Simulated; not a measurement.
Species: Mc. Configuration: [Rn] 5f14 6d10 7s2 7p3 (a chosen configuration; the ground configuration is not known). Calculated with a radial shooting solver on a logarithmic mesh with Libxc functionals: non-relativistic Kohn-Sham, exchange-only PBE, spin-polarised, spherical densities, point nucleus; open shells are filled with parallel spins first (spin-orbit coupling, left out, can overturn this in heavy ions); relativity is left out, which matters for an element this heavy.

Normalised radial functions P(r) = r R(r), r in bohr:

| r | 6p down | 6d down |
|---|---|---|
| 0.0006063 | 0.0007 | 0.0000 |
| 0.0008349 | 0.0013 | 0.0000 |
| 0.001159 | 0.0024 | 0.0000 |
| 0.001596 | 0.0045 | 0.0000 |
| 0.002216 | 0.0083 | 0.0001 |
| 0.003076 | 0.0152 | 0.0003 |
| 0.004236 | 0.0269 | 0.0008 |
| 0.00588 | 0.0469 | 0.0021 |
| 0.008097 | 0.0779 | 0.0050 |
| 0.01124 | 0.1236 | 0.0120 |
| 0.0156 | 0.1802 | 0.0271 |
| 0.02149 | 0.2289 | 0.0565 |
| 0.02983 | 0.2324 | 0.1094 |
| 0.04108 | 0.1376 | 0.1834 |
| 0.05703 | -0.0782 | 0.2544 |
| 0.07917 | -0.2983 | 0.2448 |
| 0.109 | -0.2662 | 0.0731 |
| 0.1513 | 0.1307 | -0.2256 |
| 0.2084 | 0.4489 | -0.3528 |
| 0.2893 | 0.0901 | -0.0316 |
| 0.4016 | -0.5725 | 0.4546 |
| 0.5531 | -0.3842 | 0.3890 |
| 0.7678 | 0.6083 | -0.3185 |
| 1.057 | 1.1353 | -0.9139 |
| 1.468 | 0.8102 | -0.9123 |
| 2.038 | 0.2960 | -0.5253 |
| 2.806 | 0.0578 | -0.1935 |
| 3.895 | 0.0049 | -0.0418 |
| 5.364 | 0.0002 | -0.0052 |
| 7.447 | 0.0000 | -0.0003 |
| 10.34 | 0.0000 | 0.0000 |

6p down: eigenvalue -74.324 eV, 4 radial nodes at r = 0.0514, 0.138, 0.301, 0.634 bohr, <r> = 1.16 bohr, 90 % of the charge inside 1.65 bohr. 6d down: eigenvalue -26.838 eV, 3 radial nodes at r = 0.119, 0.295, 0.674 bohr, <r> = 1.42 bohr, 90 % of the charge inside 2.07 bohr.

Run time: the run behind this took 0.54 s (wall time) on one thread (processor not recorded).
